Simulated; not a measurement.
The structure below was handed to an optimiser as a first guess. [GeCl4]+ (intended: bonds Cl1–Ge2, Ge2–Cl3, Ge2–Cl4, Ge2–Cl5), all coordinates scaled by 1.25.

```xyz
5

Cl    -1.1922    -1.8987    -1.4310
Ge    -0.0025     0.0009    -0.0012
Cl     2.5951    -0.5322     0.1852
Cl    -0.3385     2.3550    -1.1882
Cl    -1.0619     0.0750     2.4353
```
Charge +1, spin multiplicity 2.

Q: Where does a relaxation with B3LYP (VWN5)/def2-TZVP, unrestricted take it?

A: After 11 energy evaluations the energy has fallen by 451.1 kJ/mol and the intended bonds are there. The end point (C2v): not tested (no Hessian).

Final geometry:
```xyz
5

Cl    -1.0168    -1.5551    -1.2350
Ge    -0.1358     0.0406    -0.2322
Cl     1.8998    -0.4124     0.5327
Cl    -0.3120     1.9525    -1.0332
Cl    -0.4352    -0.0257     1.9678
```

At the end point <S²> = 0.76. Bonds are judged by distance (1.2 times the sum of covalent radii, 1.32 for bridging hydrogen, 1.5 where pieces are held stiffly; atoms across a flat four-ring of two O, N, S or halogen bridges, and doubly bridged s-block atoms, are not joined).
